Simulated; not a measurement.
Md+, 100 electrons, occupied as [Rn] 5f13 7s1 (the NIST ground configuration). All-electron calculation, Dirac Kohn-Sham, PBEsol, spin-unpolarised, spherical densities, point nucleus; open shells fill j = l - 1/2 first. Program: a radial shooting solver on a logarithmic mesh with Libxc functionals.

Spin-orbit splittings of the eigenvalues, e(l+1/2) - e(l-1/2), with zeta = 2 splitting/(2l+1) and mean radii in bohr:

shell  occ.  splitting (eV)  zeta (eV)  <r> j=l-1/2  <r> j=l+1/2
2p        6            6167       4111      0.03876      0.05031
3p        6            1456      970.5       0.1188       0.1395
3d       10           276.9      110.8       0.1196       0.1255
4p        6           397.1      264.7       0.2712       0.3104
4d       10           69.90      27.96       0.3038       0.3149
4f       14           19.54      5.582       0.2971       0.3024
5p        6           103.9      69.28       0.5723       0.6547
5d       10           15.26      6.104       0.7143       0.7424
5f       13           2.141     0.6117        1.067        1.113
6p        6           15.61      10.40        1.374        1.668
6d        0          0.6257     0.2503        2.891        3.122
7p        0           1.181     0.7875        4.329        5.113

Run time: the run behind this took 0.27 s of wall time on one thread (processor not recorded).
